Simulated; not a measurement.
Final energies of Ta(O)F3 in kcal/mol relative to the state "singlet", each level at its own relaxed geometry (unnamed code in def2-TZVP with def2 ECPs; open shells unrestricted; singlets unrestricted at PBE, unrestricted at r2SCAN, unrestricted at B3LYP (VWN5), unrestricted at PBE0). Multiplicity 5 is not shown (unconverged, doubtful, dissociated or too high). An optimiser finds the nearest stationary point, so a lower structure may exist.

The multiplicity alone is fixed; the levels may sit in different spatial states of the open shells.

The structure taken as zero, at PBE0/def2-TZVP with def2 ECPs:

```xyz
5

Ta    -0.0004    -0.0002     0.0005
O      1.0318     0.5302    -1.2509
F      1.0408    -0.9327     1.2384
F     -1.2951    -1.1081    -0.7627
F     -0.7772     1.5108     0.7747
```
Charge 0, spin multiplicity 1.

```json
[
 {"state": "singlet", "ends at PBE0 as": "bonds of the start, tetrahedral (C3v)", "PBE": "0.0", "r2SCAN": "0.0", "B3LYP (VWN5)": "0.0", "PBE0": "0.0"},
 {"state": "triplet", "ends at PBE0 as": "bonds of the start, four-coordinate with largest angles of 148° and 140° (Cs)", "PBE": "98.8", "r2SCAN": "92.9", "B3LYP (VWN5)": "92.3", "PBE0": "92.9"}
]
```

Spin–orbit coupling is left out, which matters for heavy atoms.
